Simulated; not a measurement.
`BB[SiH2]C` → `BB[SiH3]` + `[CH2]` (triplet) at 500 K and 1 bar (formal loss of a carbene).

Gas-phase electronic energies from the program, PBE0-D4/def2-TZVP geometries. CCSD(T)/CBS adds triple-zeta CCSD(T) − MP2 to the extrapolated MP2 energy (def2 sets, frozen cores). This one scheme is used for every species. Triplets are unrestricted, without spin–orbit coupling. One conformer a species, not always the lowest.

| species | CCSD(T)/CBS energy (Eh) | H − E (kJ/mol) | S (J/(mol·K)) |
| --- | --- | --- | --- |
| `BB[SiH2]C` | -381.47767 | 274.0 | 424.8 |
| `BB[SiH3]` | -342.20223 | 186.6 | 371.6 |
| `[CH2]` (triplet) | -39.09499 | 62.7 | 213.9 |

H − E and S are ideal-gas, rigid-rotor, harmonic terms from PBE0-D4/def2-TZVP, for one conformer and one mirror image of each species, with the whole ground term of open shells counted as degenerate. 1 Eh = 2625.50 kJ/mol, R = 8.31446 J/(mol·K).

Problem. By hand: ΔE, ΔH, ΔS and ΔG.

Solution. ΔE = (-342.20223) + (-39.09499) − (-381.47767) = 0.18045 Eh = 473.8 kJ/mol. Δ(H − E) = 186.6 + 62.7 − 274.0 = -24.7, so ΔH = 449.1 kJ/mol. ΔS = 371.6 + 213.9 − 424.8 = 160.7 J/(mol·K). ΔG = 449.1 − 500 × (160.7)/1000 = 368.8 kJ/mol.

Problem. By hand: the equilibrium constant, and the temperature at which ΔG would vanish if ΔH and ΔS stayed fixed.

Solution. log₁₀ K = −ΔG/(RT ln 10) = -38.5. ΔG = 0 at ΔH/ΔS = 2795 K, far beyond where these terms or the molecules hold.

The number of gas molecules changes by +1, which sets the sign of ΔS. A doubt of 5 kJ/mol in ΔE shifts log₁₀ K by 0.5 here. Other conformers and mirror images would add mixing entropy, several J/(mol·K) or more a flexible species. Modes under 60 cm⁻¹, often nearly free rotors, make the harmonic entropy too high. A triplet takes part, so the spin changes. These are equilibria of isolated gas molecules and say nothing of rates. Largest T1 diagnostic: 0.015 (customary marks: 0.02 for closed shells, 0.045 for open ones).

Wall-clock times of runs on species here (3 to 12 atoms): PBE0-D4/def2-TZVP relaxation (3 runs), 2.4 s to 1.8 min each; PBE0-D4/def2-TZVP vibrational analysis (3 runs), 1.9 s to 3.5 min each. They ran on 2 threads of various AMD EPYC, Arm Neoverse and Intel Xeon processors. The hosts were shared, so the times are rough. The program was a development build.
